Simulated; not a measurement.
Nudged elastic band run: CH$_{8}$GaNSi

Input file:

```yaml
crystal:
  periodic: [false, false, false]
  atoms:
    - { symbol: "N", position_ang: [-0.440516, 1.547249, -0.687153] }
    - { symbol: C, position_ang: [-0.596408, 1.265924, 0.734899] }
    - { symbol: Ga, position_ang: [0.099556, -0.535525, 1.165439] }
    - { symbol: Si, position_ang: [0.903541, -1.826382, -0.707079] }
    - { symbol: H, position_ang: [-1.028576, 0.936596, -1.250467] }
    - { symbol: H, position_ang: [-0.712402, 2.501965, -0.917746] }
    - { symbol: H, position_ang: [0.047206, 1.954167, 1.312965] }
    - { symbol: H, position_ang: [-1.61639, 1.414587, 1.150021] }
    - { symbol: H, position_ang: [0.155468, -1.021314, 2.660511] }
    - { symbol: H, position_ang: [1.082831, -3.277555, -0.408482] }
    - { symbol: H, position_ang: [2.222313, -1.292122, -1.157988] }
    - { symbol: H, position_ang: [-0.039624, -1.722589, -1.860919] }
basis:
  gaussian: { orbitals: def2-SVP }
hamiltonian:
  xc: cam_b3lyp
  dispersion: d4
neb:
  order_check: false
  images: 7
  f_tol: 0.05
  max_iterations: 41
  initial_path: idpp
  final_atoms:
    - { symbol: "N", position_ang: [-0.55493691, 1.50568592, -0.70511579] }
    - { symbol: C, position_ang: [-0.6083548, 1.26102509, 0.7310617] }
    - { symbol: Ga, position_ang: [0.03463353, -0.56204877, 1.15213219] }
    - { symbol: Si, position_ang: [0.77547395, -1.8819305, -0.72433345] }
    - { symbol: H, position_ang: [0.40603065, 1.52864142, -1.03974264] }
    - { symbol: H, position_ang: [-0.96776129, 2.40389088, -0.95328083] }
    - { symbol: H, position_ang: [-0.11708957, 2.02462966, 1.37088248] }
    - { symbol: H, position_ang: [-1.6648793, 1.25566007, 1.0579599] }
    - { symbol: H, position_ang: [-0.0160527, -1.09056441, 2.63295306] }
    - { symbol: H, position_ang: [1.55501949, -3.09519846, -0.33854363] }
    - { symbol: H, position_ang: [1.63917386, -1.06705696, -1.63180476] }
    - { symbol: H, position_ang: [-0.40425791, -2.33773295, -1.51816723] }
```

Run as:

```bash
$ dft run input.yaml --threads 2 --pin off --max-ram 3072MiB --backend cpu --events-out ev --progress --plain --runs-dir out
```

Output, in part (warnings, iteration lines, the closing report on the highest movable image, with atoms numbered from 0):

```
NEB end point (image 0): max|allowed force component| = 7.806e-3 eV/Å (the criterion of neb.relax_end_points is 1.000e-2)
NEB end point (image 8): max|allowed force component| = 1.549e-2 eV/Å (the criterion of neb.relax_end_points is 1.000e-2)
NEB iter   1: max|band force component| = 1.024e0 eV/Å  barrier→ = 0.2756 eV  barrier← = 0.2757 eV  Δτ_max = 0.0748 Å  (237 SCF iters)
NEB iter   2: max|band force component| = 3.372e-1 eV/Å  barrier→ = 0.2057 eV  barrier← = 0.2057 eV  CI = image 4  Δτ_max = 0.0700 Å  (200 SCF iters)
NEB iter   3: max|band force component| = 2.330e-1 eV/Å  barrier→ = 0.1928 eV  barrier← = 0.1928 eV  CI = image 4  Δτ_max = 0.0441 Å  (200 SCF iters)
NEB iter   4: max|band force component| = 1.526e-1 eV/Å  barrier→ = 0.1907 eV  barrier← = 0.1907 eV  CI = image 4  Δτ_max = 0.0285 Å  (197 SCF iters)
NEB iter   5: max|band force component| = 5.456e-2 eV/Å  barrier→ = 0.1892 eV  barrier← = 0.1892 eV  CI = image 4  Δτ_max = 0.0097 Å  (199 SCF iters)
NEB iter   6: max|band force component| = 1.718e-2 eV/Å  barrier→ = 0.1890 eV  barrier← = 0.1891 eV  CI = image 4  Δτ_max = 0.0000 Å  (366 SCF iters)
Total energy: -62902.94461325 eV, -2311.6405773897 hartree
Atom 0 at    -0.287112     1.772630    -0.583822 Å, force    -0.000562     0.006976    -0.002678 eV/Å
Atom 1 at    -0.394715     1.359901     0.778903 Å, force     0.002236    -0.008503    -0.001630 eV/Å
Atom 2 at    -0.024871    -0.549950     1.102478 Å, force    -0.001836     0.010725    -0.005682 eV/Å
Atom 3 at     0.534105    -1.990089    -0.756773 Å, force     0.001038    -0.003357    -0.002277 eV/Å
Atom 4 at    -0.034800     1.135642    -1.320998 Å, force    -0.000034    -0.000836     0.003606 eV/Å
Atom 5 at    -0.465544     2.727087    -0.855332 Å, force    -0.001330     0.000722     0.003113 eV/Å
Atom 6 at     0.292942     1.903315     1.465152 Å, force    -0.000090    -0.001106     0.000604 eV/Å
Atom 7 at    -1.404854     1.527156     1.216129 Å, force     0.000767    -0.000558     0.000398 eV/Å
Atom 8 at    -0.111526    -1.073506     2.581133 Å, force     0.000130    -0.003004     0.000978 eV/Å
Atom 9 at     0.784251    -3.409439    -0.377166 Å, force    -0.000642     0.000312     0.006820 eV/Å
Atom 10 at     1.757066    -1.481798    -1.449514 Å, force    -0.000448    -0.000556    -0.001876 eV/Å
Atom 11 at    -0.567942    -1.975948    -1.766189 Å, force     0.000771    -0.000816    -0.001378 eV/Å
Dipole moment:    -0.035576     0.170768    -0.015548 e Å
```

The run converged. A vibrational analysis at the climbing image gives 2 clearly imaginary modes (609i, 90i cm⁻¹): a point of higher order, so a lower path passes nearby.

Final band (atoms are numbered from 1 in the order of the input):

| image | path coordinate (Å) | energy (eV) | height of N1 over the plane of its neighbours (Å) |
| --- | --- | --- | --- |
| 0 | 0.00 | 0.000 | 0.37 |
| 1 | 0.36 | 0.004 | 0.37 |
| 2 | 0.72 | 0.014 | 0.37 |
| 3 | 1.08 | 0.053 | 0.32 |
| 4 | 1.43 | 0.189 | 0.00 |
| 5 | 1.79 | 0.052 | -0.32 |
| 6 | 2.15 | 0.013 | -0.37 |
| 7 | 2.50 | 0.003 | -0.37 |
| 8 | 2.86 | 0.000 | -0.37 |

Time of the run: 3.5 min on 2 threads of Arm Neoverse V1, on a shared host, peak memory 0.36 GiB.
